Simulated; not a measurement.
Np83+, 10 electrons, occupied as [He] 2s2 2p5 3s1 (not the ground configuration).

Method: Dirac Kohn-Sham, BLYP, spin-unpolarised, spherical densities, finite nucleus; open shells fill j = l - 1/2 first; Fermi nuclear charge, rms radius 5.7436 fm; computed with a radial shooting solver on a logarithmic mesh with Libxc functionals.

Energy parts (hartree):
part                       energy
total                 -18157.1511
kinetic                23974.0957
electron-nucleus      -42967.9234
Hartree                 1017.9510
exchange-correlation    -181.2745

Orbitals (lengths in bohr, moments of r in powers of bohr; r(90%) holds 90 % of the orbital's charge):
1s1/2: occ. 2; eigenvalue (hartree) -4698.214; r(90%) 0.0249; <1/r> 124.9
2s1/2: occ. 2; eigenvalue (hartree) -1128.537; r(90%) 0.0864; <1/r> 32.25
2p1/2: occ. 2; eigenvalue (hartree) -1107.024; r(90%) 0.0745; <1/r> 32.16
2p3/2: occ. 3; eigenvalue (hartree) -952.4050; r(90%) 0.0874; <1/r> 23.53
3s1/2: occ. 1; eigenvalue (hartree) -466.1311; r(90%) 0.195; <1/r> 12.86

The highest occupied level is 3s1/2 at -12684.1 eV. The electron density at the nucleus is 6.597e+06 e/bohr^3.

Time and hardware: the calculation behind this took 0.03 s of wall time on one thread (processor not recorded).
